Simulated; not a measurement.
Values are calculated unless marked as measured or tabulated.
All-electron atom: At48+ in [Kr] 4d1 (the NIST ground configuration). Code: a radial shooting solver on a logarithmic mesh with Libxc functionals. Model: scalar-relativistic Kohn-Sham, r2SCAN, spin-polarised, spherical densities, finite nucleus; open shells are filled with parallel spins first (spin-orbit coupling, left out, can overturn this in heavy ions); meta-GGA in the generalised Kohn-Sham scheme; Fermi nuclear charge, rms radius 5.5391 fm. Some entries of the table are withheld. Estimate them.

| orbital | occ. | eigenvalue (hartree) | r(max) (bohr) |
|---|---|---|---|
| 1s up | 1 | -3617.042 | 0.009301 |
| 1s down | 1 | -3617.042 | 0.009301 |
| 2s up | 1 | -730.5775 | 0.05429 |
| 2s down | 1 | -730.4981 | 0.05429 |
| 2p up | 3 | -634.9555 | 0.04554 |
| 2p down | 3 | -634.8908 | 0.04553 |
| 3s up | 1 | -243.5093 | 0.1522 |
| 3s down | 1 | -243.4850 | 0.1522 |
| 3p up | 3 | -216.0900 | 0.1528 |
| 3p down | 3 | -216.0584 | 0.1528 |
| 3d up | 5 | -190.1356 | 0.1244 |
| 3d down | 5 | -190.0752 | 0.1244 |
| 4s up | 1 | -113.3188 | 0.3246 |
| 4s down | 1 | -113.1246 | 0.3246 |
| 4p up | 3 | -103.1470 | 0.3372 |
| 4p down | 3 | -102.9556 | 0.3372 |
| 4d up | 1 | (1) | 0.3308 |
| 4d down | 0 | (2) | 0.3307 |
| 5s up | 0 | -64.52370 | (3) |
| 5s down | 0 | -64.32049 | (4) |
| 5p up | 0 | -59.85238 | 0.6064 |
| 5p down | 0 | -59.62594 | 0.6054 |

Answer. 
(1) 4d up eigenvalue (hartree): -92.77116
(2) 4d down eigenvalue (hartree): -92.57669
(3) 5s up r(max) (bohr): 0.5789
(4) 5s down r(max) (bohr): 0.5773

Cost: the run behind this took 0.14 s (wall time) on one thread (processor not recorded).
